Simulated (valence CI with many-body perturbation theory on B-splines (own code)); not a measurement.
# Level structure of Ds6+

Computed by valence CI with perturbative core correlation (CI+MBPT): four valence electrons over a frozen Dirac-Fock core [Rn] 5f14, radial functions for each j: 7 s, 7 p, 8 d, 6 f, 4 g, 1 h, with the one-electron correlation potential Σ1 (screened to all orders), the two-electron term Σ2, the three-electron term Σ3, Breit, model QED; selected single and double excitations, second order for the rest, scaled by the run's own slope (own B-spline code, finite nucleus).

No measured spectrum was set against this ion. As an estimate, terms of the open shell hold to 2 to 4 % of their energy, and close levels can change places; different configurations can be misplaced against each other by 1,000 to 8,000 cm⁻¹. The list stops below the first excitations out of the core. The start configuration was taken from a lighter ion of the sequence.

Levels 91 to 135 of 151, with energies above the lowest level, (6d3/2^4) J=0. "Leading %" is the weight of the configuration and term that name the level; weights of strongly mixed levels are sums over their largest components and can fall short. In the jj column 3d3/2^4 stands for four electrons in 3d with j = 3/2.

```csv
No.,Configuration,Term,J,E (cm⁻¹),Leading %,Second component,Leading jj
91,6d³7p,⁵P°,2,208180,25,21 % 6d³7p ³P°,6d3/2^2 6d5/2 7p1/2 (72 %)
92,6d³7p,³D°,3,209960,29,18 % 6d³7p ⁵D°,6d3/2^2 6d5/2 7p1/2 (74 %)
93,6d³7p,³H°,4,213950,29,27 % 6d³7p ⁵G°,6d3/2 6d5/2^2 7p1/2 (92 %)
94,6d³7p,³G°,3,214470,18,18 % 6d³7p ⁵F°,6d3/2 6d5/2^2 7p1/2 (84 %)
95,6d³7p,⁵D°,0,218340,41,29 % 6d³7p ³P°,6d3/2 6d5/2^2 7p1/2 (90 %)
96,6d³7p,³I°,5,218370,31,21 % 6d³7p ³G°,6d3/2 6d5/2^2 7p1/2 (92 %)
97,6d³7p,³F°,2,219050,22,20 % 6d³7p ⁵D°,6d3/2 6d5/2^2 7p1/2 (78 %)
98,6d³7p,³D°,1,219370,39,35 % 6d³7p ⁵D°,6d3/2 6d5/2^2 7p1/2 (93 %)
99,6d³7p,³H°,4,220760,27,25 % 6d³7p ⁵D°,6d3/2 6d5/2^2 7p1/2 (90 %)
100,6d²7s²,³F,4,221870,50,45 % 6d²7s² ¹G,6d5/2^2 7s^2 (88 %)
101,6d³7p,³D°,2,224580,22,17 % 6d³7p ³P°,6d3/2 6d5/2^2 7p1/2 (73 %)
102,6d³7p,⁵P°,1,226180,24,14 % 6d³7p ³D°,6d3/2 6d5/2^2 7p1/2 (81 %)
103,6d³7p,³I°,6,226630,40,31 % 6d³7p ³H°,6d3/2 6d5/2^2 7p1/2 (97 %)
104,6d³7p,³G°,3,226740,17,17 % 6d³7p ³F°,6d3/2 6d5/2^2 7p1/2 (61 %)
105,6d³7p,³P°,0,228070,48,45 % 6d³7p ⁵D°,6d3/2^3 7p3/2 (93 %)
106,6d²7s7p,⁵G°,2,228330,36,8 % 6d³7p ³P°,6d3/2^2 7s 7p1/2 (58 %)
107,6d²7s²,³P,2,229390,46,43 % 6d²7s² ¹D,6d5/2^2 7s^2 (92 %)
108,6d³7p,³G°,5,229800,51,23 % 6d³7p ³H°,6d3/2 6d5/2^2 7p1/2 (95 %)
109,6d³7p,³F°,3,230030,25,13 % 6d³7p ¹F°,6d3/2 6d5/2^2 7p1/2 (78 %)
110,6d³7p,⁵D°,1,231000,28,16 % 6d³7p ³D°,6d3/2^3 7p3/2 (77 %)
111,6d²7s7p,⁵G°,2,231020,19,15 % 6d³7p ³P°,6d3/2 6d5/2^2 7p1/2 (46 %)
112,6d³7p,³G°,3,232560,25,16 % 6d³7p ¹F°,6d3/2^3 7p3/2 (72 %)
113,6d³7p,³G°,4,232770,32,24 % 6d³7p ¹G°,6d3/2 6d5/2^2 7p1/2 (89 %)
114,6d³7p,³D°,2,234330,30,15 % 6d³7p ⁵F°,6d3/2^3 7p3/2 (70 %)
115,6d³7p,³D°,3,235390,35,14 % 6d³7p ³F°,6d3/2 6d5/2^2 7p1/2 (72 %)
116,6d²7s7p,⁵G°,3,241060,32,9 % 6d³7p ³F°,6d3/2^2 7s 7p1/2 (48 %)
117,6d²7s7p,⁵F°,1,241190,38,31 % 6d²7s7p ³D°,6d3/2^2 7s 7p1/2 (74 %)
118,6d³7p,³F°,2,243460,36,15 % 6d³7p ¹D°,6d3/2 6d5/2^2 7p1/2 (65 %)
119,6d²7s7p,⁵F°,2,246280,23,16 % 6d²7s7p ³D°,6d3/2^2 7s 7p1/2 (60 %)
120,6d³7p,³D°,1,246610,24,13 % 6d³7p ³P°,6d3/2 6d5/2^2 7p1/2 (45 %)
121,6d³7p,³F°,4,248100,31,18 % 6d³7p ³G°,6d5/2^3 7p1/2 (87 %)
122,6d²7s²,¹S,0,250240,75,20 % 6d²7s² ³P,6d5/2^2 7s^2 (91 %)
123,6d²7s7p,⁵D°,0,250240,63,29 % 6d²7s7p ³P°,6d3/2^2 7s 7p1/2 (82 %)
124,6d³7p,³G°,5,251000,25,19 % 6d³7p ³H°,6d5/2^3 7p1/2 (87 %)
125,6d³7p,⁵D°,1,252450,44,21 % 6d³7p ³D°,6d3/2^2 6d5/2 7p3/2 (90 %)
126,6d³7p,⁵G°,4,252810,29,24 % 6d³7p ³G°,6d3/2^2 6d5/2 7p3/2 (88 %)
127,6d³7p,⁵F°,3,254210,34,13 % 6d³7p ³G°,6d3/2^2 6d5/2 7p3/2 (78 %)
128,6d³7p,⁵D°,2,254860,35,23 % 6d³7p ³F°,6d3/2^2 6d5/2 7p3/2 (86 %)
129,6d²7s7p,⁵D°,1,256200,39,21 % 6d²7s7p ³P°,6d3/2^2 7s 7p1/2 (64 %)
130,6d³7p,³G°,3,257310,24,19 % 6d³7p ³D°,6d3/2^2 6d5/2 7p3/2 (77 %)
131,6d³7p,⁵D°,0,257480,42,37 % 6d³7p ³P°,6d3/2^2 6d5/2 7p3/2 (92 %)
132,6d³7p,³D°,2,257910,22,16 % 6d³7p ⁵P°,6d3/2^2 6d5/2 7p3/2 (83 %)
133,6d³7p,³D°,1,259930,23,15 % 6d³7p ³S°,6d3/2^2 6d5/2 7p3/2 (50 %)
134,6d³7p,³F°,2,260100,35,20 % 6d³7p ¹D°,6d5/2^3 7p1/2 (46 %)
135,6d³7p,³H°,5,260290,29,28 % 6d³7p ⁵G°,6d3/2^2 6d5/2 7p3/2 (82 %)
```

Run time: the calculation behind this needed 5.1 min on one thread of Arm Neoverse V1. The host was shared with other jobs, which can slow a run.
